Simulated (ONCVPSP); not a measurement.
**Building the ONCV potential for radon (PBE, scalar-relativistic).**

- Element: Rn (Z = 86)
- Generator: ONCVPSP 4.0.1
- Type: optimised norm-conserving Vanderbilt (ONCV)
- Functional: PBE
- Relativity: scalar-relativistic
- Frozen core: [Xe] 4f14 5d10
- Valence charge: 8
- Reference configuration: 6s2 6p6
- Partial waves: 6s: rc 1.45 bohr, ncon 5, nbas 9, qcut 3.7 1/bohr, 1 projector; 6p: rc 2.25 bohr, ncon 4, nbas 7, qcut 3.1 1/bohr, 2 projectors, debl 0.8 Ha
- Local potential: polynomial inside 1.05 bohr (lpopt 5, dvloc0 3 Ha)
- Core correction: polynomial model core, fcfact 0.25

(1) Estimate the cutoffs (Ha) at which the residual kinetic energy of the hardest occupied pseudo-wave falls to 1 and 0.1 mHa per electron.

(2) Does the potential have ghost states?

(3) Which valence shell sets the plane-wave cutoff?

(4) Tests: 6s2 6p5; 6s2 6p4; 6s2 6p3; 6s1 6p6. Which has the largest error in its energy relative to the reference configuration, and how large is it?

## Answers

(1) 106 Ha and 118 Ha.

(2) Ghosts flagged at negative energy: s at -287.3 eV, p at -71.2 eV; no localised positive-energy state flagged. A true bound ghost makes a file unfit for plane-wave use.

(3) 6s: 106 Ha for 1 mHa per electron, against 19 Ha for 6p.

(4) 6s2 6p3, with -120 meV (all-electron minus pseudo) on +61.84 eV.

The ONCVPSP run behind this took 2.8 s of wall time on one thread (processor not recorded).
